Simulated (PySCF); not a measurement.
Computed with PBE-D3(BJ)/def2-TZVP // PBE0-D3(BJ)/def2-SVP in PySCF. Gas-phase values, no solvent. One relaxed conformer stands for a flexible species; it need not be the lowest. 

Reference species (SMILES): `[NH2][In]([NH2])[NH2]` (neutral, multiplicity 1).

```
Item             Value
-------------  -------
HOMO–LUMO gap  3.73 eV
```

Changed species: `C[N](C)[In]([NH2])[N](C)C` (2 of 3 NH2 replaced by N(CH3)2; the reference has 0 of 3 NH2 replaced by N(CH3)2).

Q: Predict the effect on the HOMO–LUMO gap.

A: the HOMO–LUMO gap falls by 1.03 eV, to 2.70 eV.
